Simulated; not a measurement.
Ionisation ladder of iridium, from Ir to Ir6+. Each ion is in the ground configuration listed by NIST, and IE = E(next ion) - E(this ion). All-electron calculation, scalar-relativistic Kohn-Sham, LDA (Slater exchange, Perdew-Wang correlation), spin-polarised, spherical densities, finite nucleus; open shells are filled with parallel spins first (spin-orbit coupling, left out, can overturn this in heavy ions); Fermi nuclear charge, rms radius 5.4032 fm. Program: a radial shooting solver on a logarithmic mesh with Libxc functionals.

| species | configuration | E (hartree) | IE, Delta-SCF (eV) | -e(HOMO) (eV) | HOMO | <r> HOMO (bohr) | IE, NIST (eV) | kind | error (eV) |
|---|---|---|---|---|---|---|---|---|---|
| Ir | [Xe] 4f14 5d7 6s2 | -17814.1068 | 9.455 | 6.123 | 6s down | 2.95 | 8.967 | exp. | +0.488 |
| Ir+ | [Xe] 4f14 5d7 6s1 | -17813.7594 | 18.425 | 14.357 | 5d down | 1.68 | 17.0 | semi-emp. | +1.425 |
| Ir2+ | [Xe] 4f14 5d7 | -17813.0823 | 29.561 | 23.686 | 5d down | 1.63 | 28 | theory | +1.561 |
| Ir3+ | [Xe] 4f14 5d6 | -17811.9959 | 41.989 | 35.626 | 5d down | 1.55 | 40 | theory | +1.989 |
| Ir4+ | [Xe] 4f14 5d5 | -17810.4528 | 59.309 | 52.198 | 5d up | 1.48 | 57 | theory | +2.309 |
| Ir5+ | [Xe] 4f14 5d4 | -17808.2733 | 74.073 | 66.588 | 5d up | 1.43 | 72 | theory | +2.073 |
| Ir6+ | [Xe] 4f14 5d3 | -17805.5511 | 89.530 | 81.721 | 5d up | 1.38 | 89 | theory | +0.530 |

Reference values: NIST Atomic Spectra Database (exp. = measured, semi-emp. = semi-empirical, theory = theoretical value adopted there). The ionisation energy per charge of the ion left behind rises most, in proportion, at Ir4+ ([Xe] 4f14 5d5), from 10.497 to 11.862 eV. Open shells are spherical and high-spin; term and fine-structure splittings are not resolved. Spin-orbit splitting is averaged out at the scalar-relativistic level.

Time and hardware: 8 timed runs behind this took 0.33 to 5.5 s of wall time each (median 0.35 s), on one thread (processor not recorded).
